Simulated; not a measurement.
Reaction (isomerisation): `C[S][GaH2]` → `S[CH2][GaH2]`

Computed with an electronic-structure code on PBE0-D4/def2-TZVP structures; ΔE is electronic, products minus reactants. CCSD(T)/CBS adds triple-zeta CCSD(T) − MP2 to the extrapolated MP2 energy (def2 sets, frozen cores). DFT in def2-TZVPP. B3LYP here is the variant with VWN-RPA as its local correlation; programs differ in this. For Ga outer-core shells are correlated without core-valence functions, which leaves a few kJ/mol of doubt a bond. Scalar relativity is left out up to krypton. One conformer a species, not always the lowest. Close contacts that the SMILES don't draw, and that count in the energies: Ga···S 2.62 Å in `S[CH2][GaH2]`.

| level | ΔE (kJ/mol) |
| --- | --- |
| PBE | 98.1 |
| B3LYP | 105.7 |
| r2SCANh | 99.8 |
| BHLYP | 109.1 |
| CAM-B3LYP | 103.7 |
| MP2/def2-SVP | 102.9 |
| MP2/def2-QZVPP | 96.5 |
| MP2/CBS(def2) | 96.8 |

Problem. What does CCSD(T)/CBS give? (An estimate is asked.)

Solution. The calculation gave: +96.6 kJ/mol. The listed levels differ from it by 1.5, 9.1, 3.2, 12.5, 7.1, 6.3, -0.1, 0.2 kJ/mol.

Largest T1 diagnostic among the species: 0.013.

In def2-TZVPP, CCSD(T) changes the Hartree–Fock value by −22.6 kJ/mol (the triples alone add −2.4 kJ/mol) and MP2 changes it by −22.3 kJ/mol. Leaving LDA and LC-ωPBE aside and taking each functional with its dispersion term where it has one, the values, not all of them listed here, spread over 10.7 kJ/mol, from PBE-D4 to BHLYP-D4. LDA lies −9.0 kJ/mol from PBE without D4.

CCSD(T)/CBS has its own doubt, a few kJ/mol and more with outer-core shells, so smaller differences from it don't rank the levels.

Wall-clock times of runs on species here (8 atoms): LC-wPBE/def2-TZVPP single point (2 runs), 2.7 to 4.5 s each on 2 threads; BHLYP-D4/def2-TZVPP single point (2 runs), 3.3 to 6.5 s each on 2 threads; CCSD(T)/def2-QZVPP single point, 24 s on one NVIDIA H100 GPU, with 2 threads; PBE0-D4/def2-TZVP vibrational analysis, 93 s on 2 threads. The processor was Arm Neoverse V2 (where recorded). Some hosts and some GPUs were shared with other jobs. The program was a development build.
